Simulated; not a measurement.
The numbers below are computed, except where a source is named.
All-electron atom: Pa4+ in [Rn] 5f1. Level of theory: scalar-relativistic Kohn-Sham, LDA (Slater exchange, Perdew-Wang correlation), spin-polarised, spherical densities, finite nucleus; open shells are filled with parallel spins first (spin-orbit coupling, left out, can overturn this in heavy ions); Fermi nuclear charge, rms radius 5.6995 fm (a radial shooting solver on a logarithmic mesh with Libxc functionals).

Normalised radial functions P(r) = r R(r), r in bohr:

| r | 5d up | 6s up | 5f down |
|---|---|---|---|
| 0.0005527 | 0.0000 | 0.0440 | 0.0000 |
| 0.0007431 | 0.0000 | 0.0538 | 0.0000 |
| 0.0009912 | 0.0000 | 0.0650 | 0.0000 |
| 0.001333 | 0.0001 | 0.0780 | 0.0000 |
| 0.001777 | 0.0001 | 0.0919 | 0.0000 |
| 0.00239 | 0.0002 | 0.1065 | 0.0000 |
| 0.003187 | 0.0005 | 0.1196 | 0.0000 |
| 0.004285 | 0.0011 | 0.1292 | 0.0000 |
| 0.005761 | 0.0025 | 0.1307 | 0.0000 |
| 0.007684 | 0.0052 | 0.1191 | 0.0000 |
| 0.01033 | 0.0110 | 0.0873 | 0.0001 |
| 0.01378 | 0.0225 | 0.0326 | 0.0004 |
| 0.01853 | 0.0454 | -0.0465 | 0.0010 |
| 0.02471 | 0.0863 | -0.1313 | 0.0027 |
| 0.03322 | 0.1570 | -0.1920 | 0.0072 |
| 0.04466 | 0.2620 | -0.1752 | 0.0181 |
| 0.05957 | 0.3832 | -0.0503 | 0.0419 |
| 0.08009 | 0.4722 | 0.1519 | 0.0908 |
| 0.1068 | 0.4248 | 0.2769 | 0.1730 |
| 0.1436 | 0.1437 | 0.1544 | 0.2913 |
| 0.1915 | -0.3088 | -0.1820 | 0.4037 |
| 0.2575 | -0.6604 | -0.3871 | 0.4345 |
| 0.3462 | -0.5096 | -0.0966 | 0.2886 |
| 0.4618 | 0.1685 | 0.4261 | -0.0411 |
| 0.6209 | 0.9462 | 0.5033 | -0.4702 |
| 0.8281 | 1.2274 | -0.1102 | -0.7976 |
| 1.113 | 0.9351 | -0.8331 | -0.9034 |
| 1.485 | 0.4632 | -0.9811 | -0.7831 |
| 1.996 | 0.1400 | -0.6175 | -0.5323 |
| 2.684 | 0.0237 | -0.2196 | -0.2746 |
| 3.58 | 0.0021 | -0.0427 | -0.1013 |
| 4.813 | 0.0001 | -0.0035 | -0.0221 |

5d up: eigenvalue -131.20 eV, 2 radial nodes at r = 0.158, 0.435 bohr, <r> = 0.903 bohr, 90 % of the charge inside 1.31 bohr. 6s up: eigenvalue -81.902 eV, 5 radial nodes at r = 0.0157, 0.0644, 0.166, 0.365, 0.795 bohr, <r> = 1.48 bohr, 90 % of the charge inside 2.08 bohr. 5f down (empty): eigenvalue -37.958 eV, 1 radial node at r = 0.448 bohr, <r> = 1.39 bohr, 90 % of the charge inside 2.18 bohr.

Cost: the run behind this took 0.34 s of wall time on one thread (processor not recorded).
